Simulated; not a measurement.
All-electron atom: Cn X in [Rn] 5f13 6d4 (not the ground configuration). All-electron calculation, scalar-relativistic Kohn-Sham, BLYP, spin-polarised, spherical densities, finite nucleus; open shells are filled with parallel spins first (spin-orbit coupling, left out, can overturn this in heavy ions); Fermi nuclear charge, rms radius 6.07 fm (estimated from 0.836 A^(1/3) + 0.57 fm). Program: a radial shooting solver on a logarithmic mesh with Libxc functionals.

Normalised radial functions P(r) = r R(r), r in bohr:

r         6d down
0.000803   0.0000
0.001071   0.0000
0.00144    0.0001
0.001921   0.0002
0.002562   0.0004
0.003444   0.0009
0.004593   0.0018
0.006176   0.0039
0.008237   0.0078
0.01107    0.0160
0.01477    0.0310
0.0197     0.0578
0.02649    0.1030
0.03533    0.1662
0.0475     0.2393
0.06335    0.2815
0.08449    0.2326
0.1136     0.0370
0.1515    -0.2372
0.2037    -0.3785
0.2717    -0.1561
0.3624     0.3167
0.4872     0.5502
0.6498     0.1665
0.8736    -0.5688
1.165     -1.0036
1.567     -0.8792
2.089     -0.4627
2.787     -0.1382
3.747     -0.0182

6d down (empty): eigenvalue -126.35 eV, 3 radial nodes at r = 0.118, 0.300, 0.697 bohr, <r> = 1.37 bohr, 90 % of the charge inside 1.95 bohr.

Cost: the run behind this took 0.47 s of wall time on one thread (processor not recorded).
